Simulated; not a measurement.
Species: Bk II. Configuration: [Rn] 5f8 7s1 7p1 (not the ground configuration).

All-electron calculation, scalar-relativistic Kohn-Sham, PBE, spin-polarised, spherical densities, finite nucleus; open shells are filled with parallel spins first (spin-orbit coupling, left out, can overturn this in heavy ions); Fermi nuclear charge, rms radius 5.82 fm (estimated from 0.836 A^(1/3) + 0.57 fm). Program: a radial shooting solver on a logarithmic mesh with Libxc functionals.

Energy parts (eV):
| part | energy |
|---|---|
| total | -872065.73 |
| kinetic | 1048748.86 |
| electron-nucleus | -2227602.56 |
| Hartree | 320924.39 |
| exchange-correlation | -14136.42 |

Orbitals (lengths in bohr, moments of r in powers of bohr; <r^-3> diverges for s and p1/2):
1s up: occ. 1; eigenvalue (eV) -132072.0; <r^4> 1.471e-07; <1/r> 135.3
1s down: occ. 1; eigenvalue (eV) -132072.0; <r^4> 1.471e-07; <1/r> 135.3
2s up: occ. 1; eigenvalue (eV) -25221.01; <r^4> 0.00001960; <1/r> 31.93
2s down: occ. 1; eigenvalue (eV) -25220.98; <r^4> 0.00001960; <1/r> 31.93
2p up: occ. 3; eigenvalue (eV) -20554.59; <r^4> 0.00001887; <r^-3> 59690; <1/r> 25.86
2p down: occ. 3; eigenvalue (eV) -20554.56; <r^4> 0.00001887; <r^-3> 59690; <1/r> 25.86
3s up: occ. 1; eigenvalue (eV) -6486.030; <r^4> 0.0006891; <1/r> 11.71
3s down: occ. 1; eigenvalue (eV) -6485.266; <r^4> 0.0006890; <1/r> 11.71
3p up: occ. 3; eigenvalue (eV) -5206.295; <r^4> 0.0008569; <r^-3> 14780; <1/r> 10.02
3p down: occ. 3; eigenvalue (eV) -5205.487; <r^4> 0.0008568; <r^-3> 14790; <1/r> 10.02
3d up: occ. 5; eigenvalue (eV) -4182.516; <r^4> 0.0006667; <r^-3> 1561; <1/r> 9.236
3d down: occ. 5; eigenvalue (eV) -4181.881; <r^4> 0.0006665; <r^-3> 1561; <1/r> 9.237
4s up: occ. 1; eigenvalue (eV) -1712.847; <r^4> 0.01354; <1/r> 5.129
4s down: occ. 1; eigenvalue (eV) -1712.355; <r^4> 0.01354; <1/r> 5.128
4p up: occ. 3; eigenvalue (eV) -1295.509; <r^4> 0.01932; <r^-3> 3999; <1/r> 4.448
4p down: occ. 3; eigenvalue (eV) -1295.100; <r^4> 0.01931; <r^-3> 3998; <1/r> 4.448
4d up: occ. 5; eigenvalue (eV) -905.9525; <r^4> 0.02390; <r^-3> 389.0; <1/r> 4.016
4d down: occ. 5; eigenvalue (eV) -905.4964; <r^4> 0.02386; <r^-3> 388.9; <1/r> 4.016
4f up: occ. 7; eigenvalue (eV) -504.6806; <r^4> 0.02530; <r^-3> 88.89; <1/r> 3.677
4f down: occ. 7; eigenvalue (eV) -503.9491; <r^4> 0.02521; <r^-3> 88.88; <1/r> 3.678
5s up: occ. 1; eigenvalue (eV) -400.0411; <r^4> 0.2287; <1/r> 2.351
5s down: occ. 1; eigenvalue (eV) -397.6700; <r^4> 0.2266; <1/r> 2.358
5p up: occ. 3; eigenvalue (eV) -267.9724; <r^4> 0.3828; <r^-3> 1000; <1/r> 2.011
5p down: occ. 3; eigenvalue (eV) -264.9051; <r^4> 0.3789; <r^-3> 1009; <1/r> 2.018
5d up: occ. 5; eigenvalue (eV) -137.0987; <r^4> 0.7475; <r^-3> 81.06; <1/r> 1.685
5d down: occ. 5; eigenvalue (eV) -133.4420; <r^4> 0.7431; <r^-3> 81.91; <1/r> 1.691
6s up: occ. 1; eigenvalue (eV) -68.6268; <r^4> 5.277; <1/r> 1.011
6s down: occ. 1; eigenvalue (eV) -65.2057; <r^4> 5.483; <1/r> 1.000
6p up: occ. 3; eigenvalue (eV) -36.7943; <r^4> 13.34; <r^-3> 162.4; <1/r> 0.7940
6p down: occ. 3; eigenvalue (eV) -34.2003; <r^4> 14.12; <r^-3> 154.7; <1/r> 0.7806
5f up: occ. 7; eigenvalue (eV) -18.3263; <r^4> 5.635; <r^-3> 9.476; <1/r> 1.142
5f down: occ. 1; eigenvalue (eV) -14.6710; <r^4> 6.631; <r^-3> 9.268; <1/r> 1.126
7s up: occ. 1; eigenvalue (eV) -12.1305; <r^4> 231.0; <1/r> 0.3719
7s down: occ. 0; eigenvalue (eV) -10.4588; <r^4> 223.8; <1/r> 0.3746
7p up: occ. 1; eigenvalue (eV) -7.0819; <r^4> 715.2; <r^-3> 17.62; <1/r> 0.2780

The highest occupied level is 7p up at -7.082 eV. The configuration is held as typed, so some empty levels lie below it. Summed over all electrons, <r^2> = 85.12 bohr^2, which gives a Langevin (diamagnetic) susceptibility term of -67.4 x 10^-6 cm^3/mol. Spin moment in Bohr magnetons: 8. The density falls to 0.001 e/bohr^3 at r = 5.05 bohr. The electron density at the nucleus is 1.055e+07 e/bohr^3 (large components only). The spin density at the nucleus is 291.7 e/bohr^3 (1s 0.8, 2s -2.7, 3s -23.1, 4s 22.2, 5s -84.1, 6s 66.5, 7s 312.1).

Cost: the run behind this took 0.29 s of wall time on one thread (processor not recorded).
